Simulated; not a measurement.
Results of a calculation; reference values are marked as such.
Task: All-electron atom: the americium ion Am82+ in [Ne] 3s2 3p1. Code: a radial shooting solver on a logarithmic mesh with Libxc functionals. Model: scalar-relativistic Kohn-Sham, BLYP, spin-polarised, spherical densities, finite nucleus; open shells are filled with parallel spins first (spin-orbit coupling, left out, can overturn this in heavy ions); Fermi nuclear charge, rms radius 5.9048 fm. Some entries of the table are withheld. Estimate them.

orbital,occ.,eigenvalue (hartree),<r> (bohr),<1/r> (bohr^-1)
1s up,1,-4910.426,0.01301,130.0
1s down,1,-4910.221,0.01301,130.0
2s up,1,(1),0.05402,31.02
2s down,1,(2),0.05402,31.02
2p up,3,-1006.114,0.05056,25.47
2p down,3,-1005.895,0.05056,25.47
3s up,1,-471.0845,0.1315,12.30
3s down,1,-470.2787,0.1315,12.30
3p up,1,-426.6462,0.1332,(3)
3p down,0,-425.8473,0.1332,(4)

Result: 
(1) 2s up eigenvalue (hartree): -1160.448
(2) 2s down eigenvalue (hartree): -1160.285
(3) 3p up <1/r> (bohr^-1): 10.73
(4) 3p down <1/r> (bohr^-1): 10.73

The calculation behind this needed 0.15 s on one thread (processor not recorded).
